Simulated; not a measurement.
Reactions of C$_{2}$H$_{6}$BFSi (`B[SiH]1CC1F`).

Gas-phase electronic energies from the program, PBE0-D4/def2-TZVP geometries. CCSD(T)/CBS is the MP2 limit (def2-TZVPP, def2-QZVPP) plus CCSD(T) − MP2 in def2-TZVPP, frozen cores. This one scheme is used for every species. For Br outer-core shells are correlated without core-valence functions, which leaves a few kJ/mol of doubt a bond. Scalar relativity is left out up to krypton. Each species was taken in one conformer, which may not be the lowest.

(1) Order these by ΔE at CCSD(T)/CBS, lowest first. (An estimate is asked.)
A. `B[Si@@H]1C[C@H]1F` → `FB1CC1[SiH3]`
B. `B[Si@@H]1C[C@H]1F` → `C[C@H]1B[Si@@H]1F`
C. `B[Si@@H]1C[C@H]1F` + HCl → `F[C@H]1C[Si@@H]1Cl` + BH₃
D. `B[Si@@H]1C[C@H]1F` + H–F → `F[C@H]1C[Si@@H]1F` + BH₃
E. `B[Si@@H]1C[C@H]1F` + `C[SiH](O)Br` → `BO[SiH](C)Br` + `FC1C[SiH2]1`
F. `B[Si@@H]1C[C@H]1F` + `O=COCF` → `BC(F)OC=O` + `FC1C[SiH2]1`

Largest T1 diagnostic: 0.017, for `B[Si@@H]1C[C@H]1F`.

## Answers

(1) A (-249.7 kJ/mol), B (-203.0 kJ/mol), E (-135.3 kJ/mol), D (-111.8 kJ/mol), C (-83.4 kJ/mol), F (+17.7 kJ/mol).

Wall-clock times of runs on species here: CCSD(T)/def2-TZVPP single point (13 runs), 0.25 s to 3 min each. They ran on 2 to 4 threads of various AMD EPYC, Arm Neoverse and Intel Xeon processors (where recorded), plus one NVIDIA H100 GPU for one of the runs. Some shared hosts and GPUs; development build.
